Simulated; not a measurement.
Values are calculated unless marked as measured or tabulated.
Charge is removed step by step from the 7s down level of the actinium ion Ac+, starting from [Rn] 7s(up 1, down 1). Code: a radial shooting solver on a logarithmic mesh with Libxc functionals. Model: non-relativistic Kohn-Sham, PBE, spin-polarised, spherical densities, point nucleus; relativity is left out, which matters for an element this heavy.

removed (e)	E - E(0) (eV)	eigenvalue (eV)	E minus straight line (eV)
0	0.000	-8.463	0.000
0.125	1.093	-9.018	-0.247
0.25	2.255	-9.575	-0.424
0.375	3.487	-10.137	-0.532
0.5	4.789	-10.704	-0.569
0.625	6.163	-11.281	-0.535
0.75	7.610	-11.868	-0.427
0.875	9.130	-12.452	-0.247
1	10.716	-12.822	0.000

Removing the whole electron costs 10.716 eV by Delta-SCF, against 8.463 eV from minus the eigenvalue at the starting occupation. Slater's transition state (half an electron removed) gives 10.704 eV. Integrating minus the eigenvalue over the occupation (Janak's theorem) gives 10.714 eV. The mean slope of the eigenvalue, de/dn, is 4.36 eV per electron. Ionisation energy of Ac+ in the NIST Atomic Spectra Database: 11.75 eV (semi-empirical).

Time and hardware: 9 timed runs behind this took 0.33 to 0.34 s of wall time each (median 0.34 s), on one thread (processor not recorded).
